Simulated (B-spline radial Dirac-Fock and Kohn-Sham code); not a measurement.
## Magnetic form factor of the 5d shell of Cf²⁴⁺

System: the Cf²⁴⁺ ion, [Xe] 4f14 5d6.

The run's input, task.json:

```json
{"items": [{
  "Z": 98,
  "q": 24,
  "cfg": [[1, 0, 2], [2, 0, 2], [2, 1, 6], [3, 0, 2], [3, 1, 6], [3, 2, 10], [4, 0, 2], [4, 1, 6], [4, 2, 10], [4, 3, 14], [5, 0, 2], [5, 1, 6], [5, 2, 6]],
  "A": 251,
  "rrms": 5.8435,
  "do": ["scatter"],
  "s": [0.0, 0.05, 0.1, 0.15, 0.2, 0.25, 0.3, 0.35, 0.4, 0.45, 0.5, 0.6, 0.7, 0.8, 0.9, 1.0, 1.1, 1.2, 1.4, 1.6, 1.8, 2.0, 2.5, 3.0, 3.5, 4.0, 5.0, 6.0],
  "pz": [0, 0.1, 0.2, 0.3, 0.4, 0.5, 0.6, 0.8, 1.0, 1.2, 1.4, 1.6, 1.8, 2.0, 2.5, 3.0, 4.0, 5.0, 7.0, 10.0, 15.0, 20.0, 30.0, 40.0, 60.0, 100.0],
  "hv_scatter": [2000, 10000, 17479.3, 20000, 30000, 100000, 200000, 1000000]
}]}
```

Command: `python xray_run.py task.json out`

Calculated with a radial atomic solver, using Dirac-Fock orbitals of the configuration average with a finite nucleus. ⟨j_K⟩ is the integral of the 5d radial density with the spherical Bessel function j_K(4πsr), s = sin θ/λ.

```tsv
s (Å⁻¹)	⟨j0⟩	⟨j2⟩	⟨j4⟩
0	1.0000	0.0000	0.0000
0.05	0.9901	0.0040	0.0000
0.1	0.9609	0.0155	0.0001
0.15	0.9138	0.0339	0.0004
0.2	0.8512	0.0578	0.0012
0.25	0.7759	0.0856	0.0029
0.3	0.6913	0.1155	0.0057
0.35	0.6011	0.1455	0.0100
0.4	0.5090	0.1738	0.0158
0.45	0.4182	0.1987	0.0234
0.5	0.3319	0.2189	0.0326
0.6	0.1818	0.2420	0.0549
0.7	0.0713	0.2401	0.0800
0.8	0.0028	0.2164	0.1038
0.9	-0.0285	0.1777	0.1224
1	-0.0322	0.1321	0.1331
1.1	-0.0188	0.0874	0.1346
1.2	0.0020	0.0489	0.1276
1.4	0.0399	0.0008	0.0951
1.6	0.0547	-0.0110	0.0547
```

Radial moments of the shell: ⟨r²⟩ = 0.5393, ⟨r⁴⟩ = 0.4063, ⟨r⁶⟩ = 0.3935 in powers of bohr.
